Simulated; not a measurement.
Cost and result for the atomization energy of CH6FGeNS (`C[S][GeH]([NH2])[F]`) (11 atoms, 10 bonds).

```xyz
11

C     1.183    0.306   -1.459
S     0.923   -1.318   -0.685
Ge   -0.224   -0.706    1.074
N    -1.534    0.453    0.567
F     0.722    0.299    2.136
H     1.465    0.116   -2.494
H     0.267    0.895   -1.433
H     1.986    0.842   -0.957
H    -0.594   -1.956    1.888
H    -1.897    1.021    1.320
H    -2.296    0.047    0.043
```

The species carries charge 0 and has multiplicity 1. Correlated methods include outer-core shells of Ge, which these sets cover unevenly. Scalar relativity is left out up to krypton. Geometry: relaxed with PBE0-D4/def2-TZVP. It is one conformer, not always the lowest. Program: an electronic-structure code. Hardware: A = 2 threads of an AMD EPYC 7R13 on a shared host; B = 2 threads of an AMD EPYC 7R13 on a shared host and a share of an NVIDIA H100 80 GB. Times are those of one run each, without the atoms' runs, and a repeat can differ threefold. Electronic energies, without spin–orbit coupling; frozen cores. CCSD(T)/CBS adds CCSD(T) − MP2 in def2-TZVPP to the MP2 limit, and its time is that of the two runs behind it. T1 = 0.011. With those shells the extrapolation isn't a true limit. B3LYP takes the VWN-RPA correlation (the form of Gaussian; ORCA's B3LYP/G).

CCSD(T)/CBS is a level of theory with its own doubt, some kJ/mol a heavy atom from the limit and from the frozen cores, so smaller differences don't rank the functionals.

```json
{"level": "CCSD(T)/def2-TZVPP [B]", "functions": "267", "wall time": "3.5 s", "atomization (kcal/mol)": "875.9", "difference from CCSD(T)/CBS": "-25.0", "per bond": "-2.5"}
{"level": "MP2/def2-QZVPP [B]", "functions": "510", "wall time": "3.6 s", "atomization (kcal/mol)": "903.8", "difference from CCSD(T)/CBS": "2.9", "per bond": "0.3"}
{"level": "PBE-D4/def2-TZVPP (with forces) [A]", "functions": "267", "wall time": "5 s", "atomization (kcal/mol)": "913.3", "difference from CCSD(T)/CBS": "12.4", "per bond": "1.2"}
{"level": "CCSD(T)/CBS(def2)", "functions": "–", "wall time": "7.1 s", "atomization (kcal/mol)": "900.9", "difference from CCSD(T)/CBS": "0.0", "per bond": "0.0"}
{"level": "PBE0-D4/def2-TZVPP [A]", "functions": "267", "wall time": "7.5 s", "atomization (kcal/mol)": "895.3", "difference from CCSD(T)/CBS": "-5.6", "per bond": "-0.6"}
{"level": "r2SCAN-D4/def2-TZVPP (with forces) [A]", "functions": "267", "wall time": "8.5 s", "atomization (kcal/mol)": "898.6", "difference from CCSD(T)/CBS": "-2.3", "per bond": "-0.2"}
{"level": "B3LYP-D4/def2-TZVPP (with forces) [A]", "functions": "267", "wall time": "11 s", "atomization (kcal/mol)": "895.1", "difference from CCSD(T)/CBS": "-5.8", "per bond": "-0.6"}
{"level": "B2PLYP/def2-TZVPP [A]", "functions": "267", "wall time": "13 s", "atomization (kcal/mol)": "886.3", "difference from CCSD(T)/CBS": "-14.6", "per bond": "-1.5"}
{"level": "ωB97X-V/def2-TZVPP [A]", "functions": "267", "wall time": "16 s", "atomization (kcal/mol)": "904.0", "difference from CCSD(T)/CBS": "3.1", "per bond": "0.3"}
{"level": "ωB97M-V/def2-TZVPP (with forces) [A]", "functions": "267", "wall time": "22 s", "atomization (kcal/mol)": "899.6", "difference from CCSD(T)/CBS": "-1.3", "per bond": "-0.1"}
```

From PBE to PBE0 (25 % exact exchange), in def2-TZVPP and without D4, the atomization energy moves by −17.1 kcal/mol: exact exchange takes away binding that semilocal exchange gives to molecules. In def2-TZVPP, CCSD(T) changes the Hartree–Fock value by +247.1 kcal/mol (the triples alone add +14.8 kcal/mol) and MP2 changes it by +260.3 kcal/mol; breaking electron pairs costs correlation energy, which Hartree–Fock lacks. The D4 term adds +9.7 kcal/mol with B3LYP and +5.1 kcal/mol with PBE0; it sums over pairs of atoms, weighted by their polarisabilities, and B3LYP, whose exchange is more repulsive, gets the larger term.

For some Ge, Se and Sn compounds the MP2-based and the directly extrapolated limit differ by 10 to 25 kJ/mol.
